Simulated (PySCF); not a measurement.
Isomers of C2H5F3SSi.

All values: B3LYP/def2-SVPD (PySCF) at GFN2-xTB geometries, gas phase, one conformer each. Core orbitals are frozen in the response; Δα² is half the sum of the squared differences of the principal polarisabilities.

(1) Rank by polarisability anisotropy Δα, highest first.
A. `[CH3:1][CH2:2][S:3][Si:4]([F:5])([F:6])[F:7]` with C1–C2–S3–Si4 -70°
B. `[F:1][C:2]([F:3])([F:4])[CH2:5][S:6][SiH3:7]` with C2–C5–S6–Si7 -68°
C. `[F:1][C:2]([F:3])([F:4])[CH2:5][SiH2:6][SH:7]` with C2–C5–Si6–S7 180°, C5–Si6–S7–H 180°
D. `[CH3:1][S:2][Si@H:3]([F:4])[CH:5]([F:6])[F:7]` with C1–S2–Si3–F4 -49°, S2–Si3–C5–F6 180°
E. `[F:1][CH2:2][C:3]([F:4])([F:5])[SiH2:6][SH:7]` with F1–C2–C3–F4 148°, C2–C3–Si6–S7 51°, C3–Si6–S7–H -62°

(2) Rank by HOMO–LUMO gap, lowest first.
A. `[F:1][C:2]([F:3])([F:4])[S:5][CH2:6][SiH3:7]` with C2–S5–C6–Si7 -58°
B. `[CH3:1][S:2][CH2:3][Si:4]([F:5])([F:6])[F:7]` with C1–S2–C3–Si4 76°
C. `[F:1][C:2]([F:3])([F:4])[CH2:5][SiH2:6][SH:7]` with C2–C5–Si6–S7 180°, C5–Si6–S7–H 180°

(3) Rank by dipole moment, lowest first.
A. `[F:1][CH2:2][C:3]([F:4])([F:5])[SiH2:6][SH:7]` with F1–C2–C3–F4 148°, C2–C3–Si6–S7 51°, C3–Si6–S7–H -62°
B. `[CH3:1][CH2:2][S:3][Si:4]([F:5])([F:6])[F:7]` with C1–C2–S3–Si4 -70°
C. `[CH3:1][S:2][Si@H:3]([F:4])[CH:5]([F:6])[F:7]` with C1–S2–Si3–F4 -49°, S2–Si3–C5–F6 180°
D. `[CH3:1][Si@@H:2]([SH:3])[C:4]([F:5])([F:6])[F:7]` with C1–Si2–S3–H 142°
E. `[F:1][CH:2]([F:3])[C@@H:4]([F:5])[SiH2:6][SH:7]` with F1–C2–C4–F5 -87°, C2–C4–Si6–S7 173°, C4–Si6–S7–H 40°
F. `[F:1][C:2]([F:3])([F:4])[CH2:5][SiH2:6][SH:7]` with C2–C5–Si6–S7 180°, C5–Si6–S7–H 180°

Answers

(1) D (3.78 Å³), C (3.41 Å³), B (3.05 Å³), A (2.65 Å³), E (2.34 Å³).

(2) B (6.29 eV), A (6.58 eV), C (7.03 eV).

(3) E (0.89 D), A (1.05 D), F (1.61 D), D (2.16 D), C (2.69 D), B (3.32 D).

All values together:

```json
{"SMILES": "FC(F)[C@@H](F)[SiH2]S", "μ (D)": "0.89", "HOMO (eV)": "-7.41", "LUMO (eV)": "-0.47", "α (Å³)": "11.12", "Δα (Å³)": "3.20"}
{"SMILES": "CS[Si@H](F)C(F)F", "μ (D)": "2.69", "HOMO (eV)": "-7.36", "LUMO (eV)": "-0.90", "α (Å³)": "10.83", "Δα (Å³)": "3.78"}
{"SMILES": "FC(F)(F)C[SiH2]S", "μ (D)": "1.61", "HOMO (eV)": "-7.43", "LUMO (eV)": "-0.40", "α (Å³)": "11.07", "Δα (Å³)": "3.41"}
{"SMILES": "FC(F)(F)CS[SiH3]", "μ (D)": "1.84", "HOMO (eV)": "-7.12", "LUMO (eV)": "-0.45", "α (Å³)": "11.16", "Δα (Å³)": "3.05"}
{"SMILES": "CCS[Si](F)(F)F", "μ (D)": "3.32", "HOMO (eV)": "-7.73", "LUMO (eV)": "-0.75", "α (Å³)": "9.99", "Δα (Å³)": "2.65"}
{"SMILES": "FCC(F)(F)[SiH2]S", "μ (D)": "1.05", "HOMO (eV)": "-7.50", "LUMO (eV)": "-0.50", "α (Å³)": "11.04", "Δα (Å³)": "2.34"}
{"SMILES": "CSC[Si](F)(F)F", "μ (D)": "2.69", "HOMO (eV)": "-6.67", "LUMO (eV)": "-0.38", "α (Å³)": "10.09", "Δα (Å³)": "2.61"}
{"SMILES": "C[Si@@H](S)C(F)(F)F", "μ (D)": "2.16", "HOMO (eV)": "-7.56", "LUMO (eV)": "-0.51", "α (Å³)": "11.11", "Δα (Å³)": "2.20"}
{"SMILES": "FC(F)(F)SC[SiH3]", "μ (D)": "2.27", "HOMO (eV)": "-7.16", "LUMO (eV)": "-0.59", "α (Å³)": "11.15", "Δα (Å³)": "2.95"}
```

Conformers: `[F:1][CH:2]([F:3])[C@@H:4]([F:5])[SiH2:6][SH:7]` with F1–C2–C4–F5 -87°, C2–C4–Si6–S7 173°, C4–Si6–S7–H 40°; `[CH3:1][S:2][Si@H:3]([F:4])[CH:5]([F:6])[F:7]` with C1–S2–Si3–F4 -49°, S2–Si3–C5–F6 180°; `[F:1][C:2]([F:3])([F:4])[CH2:5][SiH2:6][SH:7]` with C2–C5–Si6–S7 180°, C5–Si6–S7–H 180°; `[F:1][C:2]([F:3])([F:4])[CH2:5][S:6][SiH3:7]` with C2–C5–S6–Si7 -68°; `[CH3:1][CH2:2][S:3][Si:4]([F:5])([F:6])[F:7]` with C1–C2–S3–Si4 -70°; `[F:1][CH2:2][C:3]([F:4])([F:5])[SiH2:6][SH:7]` with F1–C2–C3–F4 148°, C2–C3–Si6–S7 51°, C3–Si6–S7–H -62°; `[CH3:1][S:2][CH2:3][Si:4]([F:5])([F:6])[F:7]` with C1–S2–C3–Si4 76°; `[CH3:1][Si@@H:2]([SH:3])[C:4]([F:5])([F:6])[F:7]` with C1–Si2–S3–H 142°; `[F:1][C:2]([F:3])([F:4])[S:5][CH2:6][SiH3:7]` with C2–S5–C6–Si7 -58°.

Time and hardware: 9 timed runs behind this (TDDFT B3LYP/def2-SVPD; inputs of 12 atoms) took 31 s to 1.7 min of wall time each (median 71 s), on one thread of various AMD EPYC, Arm Neoverse and Intel Xeon processors. The hosts were shared, so the times are rough.
